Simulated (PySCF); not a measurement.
CH₃Si, charge +1, singlet, at a GFN2-xTB geometry (a state made from the parent by changing its charge). Base run: PySCF with TPSS/def2-SVP.

PySCF was given this input:
```python
from pyscf import gto, scf, dft

mol = gto.M(
    atom='''
C    -1.137161    0.138299    0.008038
Si    0.586171   -0.071289   -0.004144
H    -1.813046   -0.696592    0.176578
H    -1.595521    1.111135   -0.152483
H     2.025143   -0.246294   -0.014316
''',
    basis='def2-svp',
    charge=1,
    spin=0,
    verbose=4,
)

mf = dft.RKS(mol)
mf.xc = 'tpss'
mf.kernel()
mf.analyze()
```

Variants of this job, named by their change:

```tsv
change	ΔE vs base (mEh)	fitting functions
base	0.000	-
auxbasis = def2-svp-ri	?	?
auxbasis = cc-pvqz-jkfit	-0.026	407
auxbasis = even-tempered beta=1.6	-0.002	541
auxbasis = default (with mf = mf.density_fit())	-0.209	133
auxbasis = even-tempered beta=2.0	-0.014	358
auxbasis = autoaux	-0.023	342
auxbasis = cc-pvdz-jkfit	-0.045	251
auxbasis = def2-universal-jfit	-0.209	133
auxbasis = even-tempered beta=3.0	?	?
```

Problem. Complete the blanks.

Solution. 
- auxbasis = def2-svp-ri, ΔE vs base (mEh): -447.9
- auxbasis = def2-svp-ri, fitting functions: 152
- auxbasis = even-tempered beta=3.0, ΔE vs base (mEh): -0.722
- auxbasis = even-tempered beta=3.0, fitting functions: 245

A fitting set is made for a task (jfit for Coulomb, jkfit for Coulomb and exchange, ri for correlation) and for a family of orbital bases.
